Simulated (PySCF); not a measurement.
Al(F)2(OH)(HOMe) (CH5AlF2O2), SMILES CO.[OH][Al]([F])[F] (of its parts, which are bonded in the computed structure), neutral, multiplicity 1. Atoms are numbered in the order given.

```xyz
11

Al     0.1785     0.5809    -0.1860
F      1.7768     1.0352     0.0057
F     -0.8373     1.0254     1.0749
O     -0.4728     0.4217    -1.7760
H     -0.3215     1.0186    -2.5152
C     -0.6818    -1.9755     1.0660
O      0.0368    -1.3401    -0.0136
H     -1.7363    -1.6679     1.0627
H     -0.2064    -1.6392     1.9933
H     -0.5842    -3.0646     0.9644
H     -0.3488    -1.5432    -0.8910
```
Charge 0, spin multiplicity 1.

Geometry optimised at TPSSh-D3(BJ)/def2-SVP. The structure was generated by enumeration; whether it is a known compound was not checked. The values are those of a single conformer.

Vertical ionisation energy (IE) and electron affinity (EA) in eV. Rows of orbital energies are one-electron estimates. Where ΔSCF, EOM or ADC give a negative EA the extra electron is unbound and the value depends on the basis.

```
level                                         IE    EA
------------------------------------------  ----  ----
−ε(HOMO), −ε(LUMO), PBE0/def2-TZVP (PySCF)  8.89  0.08
−ε(HOMO), −ε(LUMO), PBE/def2-TZVP (PySCF)    [?]   [?]
```

Complete the blanks. (The exact figures need the calculation; the answer reports its results.)


- −ε(HOMO), −ε(LUMO), PBE/def2-TZVP (PySCF), IE: 7.13
- −ε(HOMO), −ε(LUMO), PBE/def2-TZVP (PySCF), EA: 1.01
